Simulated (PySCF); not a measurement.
C$_{2}$H$_{3}$AuN (SMILES C[N+]#[C-]->[Au]), doublet, at a GFN2-xTB geometry (such geometries of metal compounds can be far from the true shape) (the multiplicity is a formal guess) (core potentials on Au).

PySCF was given this input:
```python
from pyscf import gto, scf, dft

mol = gto.Mole()
mol.atom = '''
    Au   -0.54339413   -0.35668584   -0.25701587
    C     2.63682431    1.86151860    1.47509506
    N     1.53316793    1.14161734    0.96100701
    C     1.27111041    0.47443271   -0.02646591
    H     2.33558046    2.90189346    1.61443911
    H     3.51578500    1.82487320    0.82077532
    H     2.89698662    1.44438510    2.45021541
'''
mol.basis = 'def2-svpd'
mol.ecp = {'Au': 'def2-svpd'}
mol.spin = 1
mol.verbose = 4
mol.build()

mf = dft.UKS(mol)
mf.xc = 'b3lyp5'
mf.kernel()
```

Question: What is the computed nuclear repulsion energy (B3LYP5/def2-SVPD in PySCF)?

Answer: 135.2858 Eh

Question: What is the computed HOMO energy (B3LYP5/def2-SVPD)?

Answer: -5.12 eV

Question: What is the computed number of basis functions (B3LYP5/def2-SVPD)?

Answer: 119

Question: Estimate the Mulliken (on the basis functions themselves) charges in atom order that B3LYP5/def2-SVPD returns for this input.

Answer: Au1 -0.22, C2 0.84, N3 -0.14, C4 -0.06, H5 -0.17, H6 -0.09, H7 -0.17

Mulliken charges are unreliable in a basis with diffuse functions such as this one: the large positive charge on the methyl carbon and the negative hydrogens are artefacts of the partitioning, not the real polarity of the C–H bonds.

These values belong to the state on which the SCF converged, which isn't shown to be the lowest.
